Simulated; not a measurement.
`[CH3][In]([F])[C]#N` + H₂Se → `[CH3][In]([F])[SeH]` + `C#N`  (ligand exchange at the In–C bond)

Program: an electronic-structure code. Geometries: PBE0-D4/def2-TZVP. ΔE: electronic, gas phase. CCSD(T)/CBS adds triple-zeta CCSD(T) − MP2 to the extrapolated MP2 energy (def2 sets, frozen cores). This one scheme is used for every species. Elements past krypton have def2 core potentials. For In, Se outer-core shells are correlated without core-valence functions, which leaves a few kJ/mol of doubt a bond. Scalar relativity is left out up to krypton. Each species was taken in one conformer, which may not be the lowest.

```tsv
species	CCSD/def2-SVP energy (Eh)
`[CH3][In]([F])[C]#N`	-421.12857
H₂Se	-2400.96539
`[CH3][In]([F])[SeH]`	-2729.02832
`C#N`	-93.09353
```

Question: Work out ΔE.

Answer: ΔE = (-2729.02832) + (-93.09353) − (-421.12857) − (-2400.96539) = -0.02789 Eh = -0.76 eV. CCSD(T)/CBS gives -0.83 eV.

Largest T1 diagnostic among the species: 0.015.

Leaving LDA and LC-ωPBE aside and taking each functional with its dispersion term where it has one, the values, not all of them listed here, spread over 0.11 eV, from PBE-D4 to ωB97X-V. LDA lies −0.03 eV from PBE without D4. At CCSD(T), def2-SVP lies +0.07 eV from the extrapolated value and def2-TZVPP +0.09 eV.

Wall-clock times of runs on species here (3 to 8 atoms): PBE-D4/def2-TZVPP single point (4 runs), 0.35 to 3.4 s each; PBE0-D4/def2-TZVP vibrational analysis (4 runs), 3.6 s to 4.8 min each. They ran on 2 to 4 threads of AMD EPYC 7R13 (where recorded). Some hosts were shared with other jobs. The program was a development build.
